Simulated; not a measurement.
Species: the caesium ion Cs2+. Configuration: [Kr] 4d9 5s2 5p6 (not the ground configuration). Method: non-relativistic Kohn-Sham, PBE, spin-polarised, spherical densities, point nucleus; open shells are filled with parallel spins first (spin-orbit coupling, left out, can overturn this in heavy ions); relativity is left out, which matters for an element this heavy; computed with a radial shooting solver on a logarithmic mesh with Libxc functionals.

Normalised radial functions P(r) = r R(r), r in bohr:

```
   r/bohr * 4p down, o 5s up, + 5p down (the largest magnitude, 1.35, reaches the edge; | marks zero, & curves that meet)
 0.001395                             &o
 0.001846                             &o
 0.002443                             &o
 0.003232                             &o
 0.004276                             & o
 0.005658                             & o
 0.007486                             +*o
 0.009905                             +* o
  0.01311                             |+*o
  0.01734                             |+ &
  0.02294                             | &  *
  0.03036                             |o +   *
  0.04017                            o|  +     *
  0.05315                          o  |   +     *
  0.07032                         o   |   +     *
  0.09304                         o   | +   *
   0.1231                            &|
   0.1629                   *     +   |  o
   0.2155              *        +     |     o
   0.2852                  *      +   |    o
   0.3803                           o | +*
   0.5032                    o        |       +          *
   0.6658                     o       |       +                  *
    0.881                             +o                    *
    1.166                   +         |           *o
    1.542             +               |   *             o
    2.041             +               |*             o
      2.7                   +         *       o
    3.573                         +   *  o
    4.727                            +&
    6.254                             &
```

4p down: eigenvalue -181.75 eV, 2 radial nodes at r = 0.119, 0.362 bohr, <r> = 0.746 bohr, 90 % of the charge inside 1.08 bohr. 5s up: eigenvalue -42.667 eV, 4 radial nodes at r = 0.0354, 0.136, 0.356, 0.852 bohr, <r> = 1.73 bohr, 90 % of the charge inside 2.47 bohr. 5p down: eigenvalue -30.293 eV, 3 radial nodes at r = 0.118, 0.349, 0.893 bohr, <r> = 1.95 bohr, 90 % of the charge inside 2.83 bohr.

Time and hardware: the calculation behind this took 0.14 s of wall time on one thread (processor not recorded).
